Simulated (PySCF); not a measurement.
Constitutional and geometric isomers with formula CH6B2O. All species are isolated molecules in the gas phase. One relaxed conformer stands for each flexible species; it need not be the lowest. Strings in code marks are SMILES.

Level of theory: M06-2X/def2-TZVP // B3LYP-D3(BJ)/def2-TZVP in PySCF. Delta-SCF ions had no search for a lower state. Excitations are Tamm–Dancoff values on a coarser integration grid. The basis has no diffuse functions, so Rydberg states are missing or too high.

```json
[
 {"species": "`BCBO`", "LUMO (eV)": "-0.63", "S1 oscillator strength": "0.006", "S1–T1 gap (TDA) (eV)": "0.53", "vertical ionisation energy (Delta-SCF) (eV)": "11.20"},
 {"species": "`B(BO)C` (C–B–B–O torsion -95°, B–B–O–H torsion 0°)", "LUMO (eV)": "-0.59", "S1 oscillator strength": "0.004", "S1–T1 gap (TDA) (eV)": "0.60", "vertical ionisation energy (Delta-SCF) (eV)": "10.02"},
 {"species": "`COBB`", "LUMO (eV)": "-0.95", "S1 oscillator strength": "0.010", "S1–T1 gap (TDA) (eV)": "0.69", "vertical ionisation energy (Delta-SCF) (eV)": "10.25"},
 {"species": "`BC(B)O`", "LUMO (eV)": "-0.91", "S1 oscillator strength": "0.003", "S1–T1 gap (TDA) (eV)": "0.41", "vertical ionisation energy (Delta-SCF) (eV)": "10.70"},
 {"species": "`BOCB`", "LUMO (eV)": "-0.76", "S1 oscillator strength": "0.002", "S1–T1 gap (TDA) (eV)": "0.43", "vertical ionisation energy (Delta-SCF) (eV)": "11.15"},
 {"species": "`O(B)BC`", "LUMO (eV)": "–", "S1 oscillator strength": "0.000", "S1–T1 gap (TDA) (eV)": "0.42", "vertical ionisation energy (Delta-SCF) (eV)": "11.11"},
 {"species": "`BBCO`", "LUMO (eV)": "-0.89", "S1 oscillator strength": "0.004", "S1–T1 gap (TDA) (eV)": "0.62", "vertical ionisation energy (Delta-SCF) (eV)": "10.35"},
 {"species": "`BB(C)O`", "LUMO (eV)": "-0.71", "S1 oscillator strength": "0.007", "S1–T1 gap (TDA) (eV)": "0.63", "vertical ionisation energy (Delta-SCF) (eV)": "10.25"}
]
```
